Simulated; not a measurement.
An input meant for [TcNF4]2- (TcNF₄²⁻) (charge -2, singlet).

```yaml
crystal:
  periodic: [false, false, false]
  atoms:
    - {symbol: Tc, position_ang: [0.000254, -0.000637, 0.165928]}
    - {symbol: N, position_ang: [0.002743, -0.006904, 1.786057]}
    - {symbol: F, position_ang: [1.912064, 0.014359, -0.490990]}
    - {symbol: F, position_ang: [-0.013187, 1.914746, -0.480513]}
    - {symbol: F, position_ang: [-1.913569, -0.010547, -0.485181]}
    - {symbol: F, position_ang: [0.011694, -1.911007, -0.495301]}
basis:
  gaussian: {orbitals: def2-SVP}
total_charge: -2
magnetization: {spin_polarized: true, initial_magnetization: 1}
hamiltonian: {xc: {name: r2SCAN50}}
scf: {lower_state_search: off}
```

```sh
$ dft run in.yaml --threads 4 --pin off --events-out ev --progress --plain --max-ram 3916MiB
```

**Question.** Predict how the program answers.

**Answer.** The input was rejected before any iteration. The number of unpaired electrons doesn't fit the electron count.
```
Error: a molecule whose nuclei and cores have a total charge of 58 cannot have a net charge of -2 together with 1 unpaired electrons
```

Time and hardware: the run behind this (6 atoms in its input) lasted 0.05 s of wall time on 4 threads of Arm Neoverse V2. The host was shared, and the program was a development build.
